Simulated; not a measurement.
`[BH2][AlH][CH2][SiH3]` and `[SiH3][CH2][AlH][S][SiH3]` differ in one atom or group.

PBE0-D4/def2-TZVP geometries, multiplicity 1. Each molecule was computed in one conformer, which needn't be the lowest.

```csv
property,`[BH2][AlH][CH2][SiH3]`
size of the dipole moment (ωB97M-V/def2-TZVPP) / D,1.06
zero-point energy (PBE0-D4/def2-TZVP) / kJ/mol,202.0
HOMO energy (PBE0/def2-TZVPP) / eV,-7.37
HOMO–LUMO gap (PBE/def2-TZVPP) / eV,2.87
HOMO–LUMO gap (ωB97M-V/def2-TZVPP) / eV,9.09
HOMO energy (B3LYP/def2-TZVPP) / eV,-7.18
```

Question: Give the same properties after the change, and the shifts. (An estimate is asked.)

Answer: Computed: 
```tsv
property	`[SiH3][CH2][AlH][S][SiH3]`	shift
size of the dipole moment (ωB97M-V/def2-TZVPP) / D	1.62	0.56
zero-point energy (PBE0-D4/def2-TZVP) / kJ/mol	225.6	23.6
HOMO energy (PBE0/def2-TZVPP) / eV	-7.71	-0.34
HOMO–LUMO gap (PBE/def2-TZVPP) / eV	4.56	1.69
HOMO–LUMO gap (ωB97M-V/def2-TZVPP) / eV	10.23	1.14
HOMO energy (B3LYP/def2-TZVPP) / eV	-7.46	-0.28
```

With PBE0 the HOMO falls by 0.34 eV and the LUMO rises by 1.09 eV, so the gap widens by about 1.43 eV. PBE moves the HOMO by -0.36 eV and ωB97M-V by -0.36 eV. The zero-point energy changes by 23.6 kJ/mol with +6 modes. Dipoles are sizes alone; their direction can turn.

B3LYP here is the variant with VWN-RPA as its local correlation; programs differ in this.

Positive LUMOs are unbound, so they and the gaps depend on the basis.

Wall-clock times of runs on species here (12 to 14 atoms): PBE0-D4/def2-TZVPP single point (2 runs), 4.3 to 7.5 s each; B97M-V/def2-TZVPP single point (2 runs), 15 to 18 s each; PBE0-D4/def2-TZVP relaxation (2 runs), 26 to 65 s each; PBE0-D4/def2-TZVP vibrational analysis (2 runs), 3.5 to 5.4 min each. They ran on 2 to 4 threads of Arm Neoverse V1 or Arm Neoverse V2 (where recorded). Some hosts were shared, and the program was a development build.
